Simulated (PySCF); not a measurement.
Species: (E)1-methoxy-3-methyl-1-butene, C6H12O.
Numbering: `[CH3:1][O:2]/[CH:3]=[CH:4]/[CH:5]([CH3:6])[CH3:7]` (hydrogens: H8, H9, H10 on C1; H11 on C3; H12 on C4; H13 on C5; H14, H15, H16 on C6; H17, H18, H19 on C7)

The same species was optimised twice, with GFN2-xTB and with PBE0-D3(BJ)/def2-SVP (PySCF), and the same property calculations (PySCF, gas phase) were run on both structures.

```csv
coordinate,GFN2-xTB,PBE0-D3(BJ)/def2-SVP,change
O2–C3 (Å),1.359,1.344,-0.015
C3=C4 (Å),1.325,1.340,+0.015
C1–O2 (Å),1.406,1.399,-0.007
C4–C5 (Å),1.500,1.502,+0.002
C5–C7 (Å),1.530,1.528,-0.002
C5–C6 (Å),1.530,1.529,-0.001
C4–C5–C7 (°),110.1,111.1,+1.0
C4–C5–C6 (°),110.2,111.1,+0.9
C6–C5–C7 (°),110.4,111.0,+0.6
O2–C3–C4 (°),128.8,128.4,-0.4
C3–C4–C5 (°),123.0,122.8,-0.2
C1–O2–C3 (°),117.3,117.4,+0.1
C1–O2–C3–C4 (°),0,0,0
C3–C4–C5–C6 (°),-119,-118,+1
```

Rotational constants: A = 5509, B = 1188, C = 1137 MHz (GFN2-xTB) against A = 5489, B = 1186, C = 1134 MHz (PBE0-D3(BJ)/def2-SVP). Point groups within 0.08 Å: Cs and Cs. Atoms that the bonding makes alike are paired by their places after alignment.

On the GFN2-xTB structure: lowest singlet, TDDFT (eV) 6.66 [wB97X-D/def2-SVPD]; isotropic polarisability (au) 79.7 [wB97X-D/def2-SVPD]; HOMO (eV) -8.26 [wB97X-D/def2-SVPD]; LUMO (eV) 2.36 [wB97X-D/def2-SVPD]; dipole (D) 0.98 [wB97X-D/def2-SVPD]; HOMO (eV) -6.37 [PBE0/pcSseg-1]; LUMO (eV) 1.18 [PBE0/pcSseg-1]; dipole (D) 1.01 [PBE0/pcSseg-1]; GIAO shielding of C1 (ppm) 131.2 [PBE0/pcSseg-1]; GIAO shielding of O2 (ppm) 231.2 [PBE0/pcSseg-1]; GIAO shielding of C3 (ppm) 33.3 [PBE0/pcSseg-1]; GIAO shielding of C4 (ppm) 73.6 [PBE0/pcSseg-1]; GIAO shielding of C5 (ppm) 152.9 [PBE0/pcSseg-1]; GIAO shielding of C6/C7 (mean) (ppm) 159.6 [PBE0/pcSseg-1].

What do these properties become on the PBE0-D3(BJ)/def2-SVP structure?

```csv
property,level,on GFN2-xTB,on PBE0-D3(BJ)/def2-SVP,change
"lowest singlet, TDDFT (eV)",wB97X-D/def2-SVPD,6.66,6.61,-0.05
isotropic polarisability (au),wB97X-D/def2-SVPD,79.7,81.0,+1.3
HOMO (eV),wB97X-D/def2-SVPD,-8.26,-8.23,+0.03
LUMO (eV),wB97X-D/def2-SVPD,2.36,2.34,-0.02
dipole (D),wB97X-D/def2-SVPD,0.98,0.91,-0.07
"energy, GFN2-xTB geometry as zero (kcal/mol)",wB97X-D/def2-SVPD,0.0,-0.9,-0.9
HOMO (eV),PBE0/pcSseg-1,-6.37,-6.34,+0.03
LUMO (eV),PBE0/pcSseg-1,1.18,1.10,-0.08
dipole (D),PBE0/pcSseg-1,1.01,0.96,-0.05
"energy, GFN2-xTB geometry as zero (kcal/mol)",PBE0/pcSseg-1,0.0,-0.4,-0.4
GIAO shielding of C1 (ppm),PBE0/pcSseg-1,131.2,130.3,-0.9
GIAO shielding of O2 (ppm),PBE0/pcSseg-1,231.2,229.8,-1.4
GIAO shielding of C3 (ppm),PBE0/pcSseg-1,33.3,31.4,-1.9
GIAO shielding of C4 (ppm),PBE0/pcSseg-1,73.6,72.2,-1.4
GIAO shielding of C5 (ppm),PBE0/pcSseg-1,152.9,152.1,-0.8
GIAO shielding of C6/C7 (mean) (ppm),PBE0/pcSseg-1,159.6,157.5,-2.1
```

The heavy atoms differ by 0.014 Å rms after alignment (one structure mirrored). Among bonds between heavy atoms O2–C3 and C3=C4 change most and about equally (-0.015 to +0.015 Å). Changes are differences of the printed values. Neither structure is proved a minimum here.

Shape of the structure used: `[CH3:1][O:2]/[CH:3]=[CH:4]/[CH:5]([CH3:6])[CH3:7]`: C1–O2–C3–C4 0°, C3–C4–C5–C6 -118°.

wB97X-D is run here without its empirical dispersion term; that term would change no orbital, density or response property at a fixed geometry.

Wall-clock times with 19 atoms in the input: PBE0/pcSseg-1 NMR shielding (2 runs), 16 to 22 s each; PBE0-D3(BJ)/def2-SVP geometry optimisation, 40 s; TDDFT wB97X-D/def2-SVPD (2 runs), 62 to 85 s each. They ran on one thread (processor not recorded). The times give a sense of scale, and aren't a controlled comparison.
